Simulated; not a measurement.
Born–Oppenheimer molecular dynamics of C2H2SSi (6 atoms, charge 0, multiplicity 1). It starts at the highest image of a converged band. Of that band: Neighbouring images differ by up to 2.2 eV, so the band resolves the path poorly. A vibrational analysis at the climbing image gives one clearly imaginary mode, 1256i cm⁻¹: a first-order saddle point.

These are results of RKS PBE/STO-3G, not measurements.

| Property | Result |
| --- | --- |
| ensemble | NVE (velocity Verlet) |
| time step | 0.5 fs |
| steps asked | 200 |
| starting velocities drawn for | 300 K |
| seed | 7551 |

First frame:

```xyz
6
Properties=species:S:1:pos:R:3
C -0.294 0.284 -0.543
C 0.193 -1.017 -0.560
S -0.188 -0.628 1.287
Si -1.277 1.265 0.665
H 1.239 -1.329 -0.769
H 0.327 1.424 -0.079
```

Question: What does the run give?

Answer: All steps were run.

```
steps done                                               : 200
time covered                                             : 100 fs
mean temperature over the second half                    : 3742 K
spread of the potential energy over the second half      : 124.0 meV per atom
mean potential energy of the second half above the start : -296.7 meV per atom
```

The conserved energy stayed within 0.32 meV per atom of its start (net change 0.011 meV per atom), so the integration is sound. The system heated up, since it started high on the potential surface and ran downhill. A run of 0.1 ps of so small a system gives no equilibrium averages. The orbitals stay closed-shell, which can raise the energy where a bond breaks towards radicals; this wasn't checked here. Limits of this set-up: minimal basis.

Question: What happens to the structure?

Answer: The step under study would form C1–H6 and break Si4–H6. These pairs go: C1–H6 1.38 → 1.13 Å, Si4–H6 1.77 → 2.61 Å. In the last frame they stand as after the step (other bonds may differ from the relaxed reactants and products). It ends as one piece, C2H2SSi. Pairs count as bonded within 1.25 times the sum of covalent radii (0.12 Å more for H–H). This is one draw of velocities; another would differ in detail.

Question: How do temperature and energy run in time?

Answer: 
```csv
time (fs),T (K),potential energy less start (eV),conserved less start (meV/atom)
0.0,300,0.000,0.00
5.0,235,0.034,0.04
10.0,572,-0.140,0.06
15.0,1715,-0.732,-0.11
20.0,1852,-0.803,-0.07
25.0,1458,-0.598,0.13
30.0,2399,-1.085,0.00
35.0,3249,-1.525,0.01
40.0,4168,-2.000,0.08
45.0,5650,-2.767,-0.11
50.0,6016,-2.956,-0.08
55.0,5391,-2.634,-0.28
60.0,2322,-1.045,0.07
65.0,1335,-0.534,0.21
70.0,3988,-1.908,-0.23
75.0,5367,-2.621,-0.20
80.0,5101,-2.483,-0.09
85.0,3940,-1.882,-0.02
90.0,3466,-1.638,-0.14
95.0,2454,-1.114,-0.02
100.0,2347,-1.058,0.01
```

Time of the run: 4.5 min on 1 thread of Intel(R) Xeon(R) Platinum 8259CL CPU @ 2.50GHz (Skylake/Cascade Lake) (shared host), peak memory 0.1 GiB.
